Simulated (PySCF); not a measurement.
B(Br)(OH)(OMe) (CH₄BBrO₂), SMILES COB(O)Br. Heavy atoms are numbered as in [B:1]([Br:2])([OH:3])[O:5][CH3:6]. Hydrogens are named by the atom that carries them.

Geometry: B3LYP-D3(BJ)/def2-SVP. This is a generated structure with no PubChem entry under its InChIKey; it may be hypothetical. One conformer was computed; it need not be the lowest.

All values below come from r2SCAN/def2-TZVP in PySCF.

ESP charges are fitted to the potential on shells at 1.4 to 2.0 van der Waals radii. Atomic charges (e), one atom of each kind:

| atom | ESP fit | IAO | meta-Löwdin | Löwdin |
|---|---|---|---|---|
| B1 | 0.39 | 0.43 | 0.43 | -1.25 |
| Br2 | -0.20 | -0.12 | -0.16 | 0.43 |
| O3 (OH) | -0.50 | -0.56 | -0.52 | … |
| H on O3 | 0.38 | 0.39 | 0.37 | 0.22 |
| O5 | -0.27 | -0.40 | -0.37 | … |
| C6 (CH3) | -0.10 | -0.21 | -0.12 | … |
| H on C6 | 0.10 | 0.15 | 0.12 | 0.11 |

Fill in the missing entries. (The exact figures need the calculation; the answer reports its results.)


- O3 (OH), Löwdin: 0.19
- O5, Löwdin: 0.35
- C6 (CH3), Löwdin: -0.28

Give the Mayer and Wiberg (Löwdin basis) orders of the bonds. (The exact figures need the calculation; the answer reports its results.)


```json
[
 {"bond": "B1–Br2", "Mayer": "1.18", "Wiberg": "1.93"},
 {"bond": "B1–O3", "Mayer": "1.31", "Wiberg": "2.01"},
 {"bond": "B1–O5", "Mayer": "1.35", "Wiberg": "1.93"},
 {"bond": "O5–C6", "Mayer": "0.87", "Wiberg": "1.37"}
]
```
